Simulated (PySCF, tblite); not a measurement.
Compound: C2H11N3Si3.
SMILES: `C=C[SiH]1N[SiH2]N[SiH2]N1`

Jobs on this species (19 atoms, 86 electrons) with PySCF (density fitting) and tblite. Hardware of each: one thread, Arm Neoverse V2 (aarch64), no GPU, on a shared host. Other jobs ran on the host; a repeat could differ by tens of per cent or more.

```
                                                             level and settings                                                                           work  basis functions  SCF cycles  wall time
                                                              wB97X-D/def2-SVPD  10 singlets by full TDDFT, 4 Tamm–Dancoff triplets, polarisability, ΔSCF ions              260           ?          ?
                                                                  PBE0/pcSseg-1                shieldings, ring-centre shieldings, charges and field gradients              212           ?          ?
                                                                       GFN2-xTB                                                  Hessian by finite differences                –           –          –
                                             PBE0-D3(BJ)/def2-SVP, grid level 1                   geometry optimisation from a GFN2-xTB start shaken at random              179          96    3.7 min
                                                               wB97X-D/pcSseg-1                                             shieldings, ring-centre shieldings              212          12       37 s
delta-SCF UKS SCAN, pcX-2 on the ionised atom, pcseg-1 elsewhere, spin-free X2C                                                  ΔSCF core ionisation, 8 holes              221         132    1.7 min
                                                                       GFN2-xTB                                                              L-BFGS relaxation                –           –          –
```

Q: Fill in the missing figures.

A: 
- wB97X-D/def2-SVPD; 10 singlets by full TDDFT, 4 Tamm–Dancoff triplets, polarisability, ΔSCF ions: 7.3 min, 12 SCF cycles
- PBE0/pcSseg-1; shieldings, ring-centre shieldings, charges and field gradients: 33 s, 14 SCF cycles
